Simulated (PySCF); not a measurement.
## Polarisability and C₆ of Po⁻ (polonium, charge -1)

[Xe] 4f14 5d10 6s2 6p5, 2P determinant. All numbers are calculated (PySCF 2.14, scalar relativity by spin-free X2C-1e, in aug-cc-pVTZ-DK3). Coupled (time-dependent) response in atomic units; α is the mean over directions.

```tsv
method	mean α (bohr³)	α xx, yy, zz	C₆ (like pair)	S(−4)
UHF	90.95	73.70, 99.57, 99.57	1507	2240
```

S(−4) is the Cauchy moment in α(ω) = α(0) + S(−4) ω² + …

Spin-orbit coupling is absent.

α(iu) at UHF:

```csv
u (hartree),α(iu) (bohr³)
0,90.95
0.0500,85.85
0.100,74.59
0.200,52.08
0.300,36.52
0.500,20.19
0.750,11.63
1.00,7.673
1.50,4.202
2.00,2.714
3.00,1.428
5.00,0.5955
```

A single London oscillator, α(iu) = α/(1 + u²/ω²), gives C₆ = (3/4) ω α². Matching the computed C₆ needs ω = 4 × 1507 / (3 × 90.95²) = 0.243 hartree.

For an ion, C₆ is the dispersion term alone; charge-induced terms of lower order in 1/R come first.

The components differ because the open shell of this determinant is not spherical; for a pure term their mean is the scalar polarisability.

Spin-orbit coupling, absent here, splits the open shell strongly.

Cost: the PySCF run behind this took 15 s (wall time) on one thread of Arm Neoverse V2. The host was shared, so the time is rough. Work shared with other runs, such as the integrals, isn't counted.
